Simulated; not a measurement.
Reaction (formal exchange of groups at the Si–C bond): `ClC[SiH2][TeH]` + `C#C[SeH]` → `[SeH][SiH2][TeH]` + `C#CCCl`

Gas-phase electronic energies from the program, PBE0-D4/def2-TZVP geometries. CCSD(T)/CBS is the MP2 limit (def2-TZVPP, def2-QZVPP) plus CCSD(T) − MP2 in def2-TZVPP, frozen cores. DFT in def2-TZVPP. B3LYP here is the variant with VWN-RPA as its local correlation; programs differ in this. Elements past krypton have def2 core potentials. For Se, Te outer-core shells are correlated without core-valence functions, which leaves a few kJ/mol of doubt a bond. Scalar relativity is left out up to krypton. One conformer a species, not always the lowest.

```tsv
level	ΔE (kcal/mol)	difference from CCSD(T)/CBS
ωB97X-V	-18.4	0.4
PBE	-18.7	0.1
PBE0	-19.6	-0.8
B3LYP	-18.7	0.1
HF/def2-TZVPP	-20.2	-1.4
MP2/def2-TZVPP	-17.9	0.9
CCSD/def2-TZVPP	-17.8	1.0
CCSD(T)/def2-TZVPP	-17.4	1.4
HF/def2-QZVPP	-20.1	-1.3
MP2/def2-QZVPP	-18.6	0.2
CCSD(T)/CBS	-18.8	0
```

Largest T1 diagnostic among the species: 0.011.

From PBE to PBE0 (25 % exact exchange), in def2-TZVPP and without D4, ΔE moves by −0.8 kcal/mol. In def2-TZVPP, CCSD(T) changes the Hartree–Fock value by +2.8 kcal/mol (the triples alone add +0.4 kcal/mol) and MP2 changes it by +2.4 kcal/mol.

CCSD(T)/CBS has its own doubt, a few kJ/mol and more with outer-core shells, so smaller differences from it don't rank the levels.

Wall times of runs on species here (5 to 9 atoms): PBE0-D4/def2-TZVPP single point (4 runs), 1.2 to 3.1 s each; MP2/def2-QZVPP single point (4 runs), 7.5 to 17 s each; PBE0-D4/def2-TZVP relaxation (4 runs), 9 to 36 s each; PBE0-D4/def2-TZVP vibrational analysis (3 runs), 39 to 45 s each. They ran on 2 to 4 threads of various AMD EPYC, Arm Neoverse and Intel Xeon processors. The hosts were shared, so the times are rough. The program was a development build.
